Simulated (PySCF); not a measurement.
Species: C4H12FSi2 (doublet state).
Cartesian coordinates in Å at the GFN2-xTB level; atoms count from 1:
```xyz
19
C4H12FSi2 angstrom
C     -0.3491   -0.8294   -1.3952
C     -0.7684   -0.0770   -0.2262
C     -2.1054   -0.5386    0.3418
C     -0.8236    1.4235   -0.4792
F      0.4064    1.9207   -0.8479
Si     0.6667   -0.4525    1.0670
Si     2.7539    0.1119    0.2659
H      0.2864   -0.3815   -2.1335
H     -0.6344   -1.8553   -1.5165
H     -2.9134   -0.3061   -0.3525
H     -2.0935   -1.6130    0.5010
H     -2.3177   -0.0525    1.2919
H     -1.5139    1.6681   -1.2957
H     -1.1183    1.9656    0.4256
H      0.2721    0.2388    2.3144
H      0.4574   -1.8776    1.3627
H      3.7532   -0.7134    0.9570
H      3.1063    1.5050    0.5385
H      2.9255   -0.1276   -1.1675
```

The hyperfine couplings belong to this conformer and change with its torsions.

As a line formula: `[CH2][C@](C)(CF)[SiH2][SiH3]` [radical].

Theory: UKS B3LYP, pcH-1 on C F H Si, non-relativistic, mean-field spin-orbit, GIAO in PySCF. Geometry: GFN2-xTB, one conformer, isolated molecule. A GFN2-xTB geometry isn't a minimum of the functional, and hyperfine couplings can be far from their values at a DFT geometry. The SCF solution wasn't tested for stability.

(1) Where do the isotropic ENDOR lines of F5, H15, H8/H9, H16, H17/H18/H19 and H10/H11/H12 fall at 3336.0 mT, to first order?

(2) Which pairs are centred on the nuclear Larmor frequency, and which on half the coupling?

## Answers

(1) For S = 1/2 in fast tumbling each set of equivalent nuclei gives two lines, ν± = |νn ± a/2| to first order, with νn = g_N μN B/h and μN/h = 7.62259 MHz/T.

```json
{"nuclei": "F5", "isotope": "19F", "g_N": "5.2577", "νn (MHz)": "133.70", "a_iso (MHz)": "16.01", "lower line (MHz)": "125.69", "upper line (MHz)": "141.70"}
{"nuclei": "H15", "isotope": "1H", "g_N": "5.5857", "νn (MHz)": "142.04", "a_iso (MHz)": "59.78", "lower line (MHz)": "112.15", "upper line (MHz)": "171.93"}
{"nuclei": "H8/H9", "isotope": "1H", "g_N": "5.5857", "νn (MHz)": "142.04", "a_iso (MHz)": "-59.41", "lower line (MHz)": "112.33", "upper line (MHz)": "171.75"}
{"nuclei": "H16", "isotope": "1H", "g_N": "5.5857", "νn (MHz)": "142.04", "a_iso (MHz)": "-3.27", "lower line (MHz)": "140.40", "upper line (MHz)": "143.67"}
{"nuclei": "H17/H18/H19", "isotope": "1H", "g_N": "5.5857", "νn (MHz)": "142.04", "a_iso (MHz)": "1.11", "lower line (MHz)": "141.48", "upper line (MHz)": "142.59"}
{"nuclei": "H10/H11/H12", "isotope": "1H", "g_N": "5.5857", "νn (MHz)": "142.04", "a_iso (MHz)": "0.54", "lower line (MHz)": "141.77", "upper line (MHz)": "142.31"}
```

(2) Centred on νn, since |a| < 2νn: F5, H15, H8/H9, H16, H17/H18/H19 and H10/H11/H12. No pair has |a| > 2νn.

Nuclei that the bonding pattern makes equivalent are averaged, as if the motion that swaps them (rotation, inversion, ring flip) were fast.

The Mulliken spin populations are largest on C1 (+1.00) and Si6 (+0.07). C1 is the only atom above +0.15. The angles at C1 add up to 360.0°, so it is planar; its axial dipolar tensor and the negative couplings of its protons fit spin in a p orbital normal to that plane.

Cost: the PySCF run behind this (19 atoms in its input) needed 1.8 min of wall time on one thread of Arm Neoverse V1, with a peak memory of 1 GiB. The host was shared with other jobs.
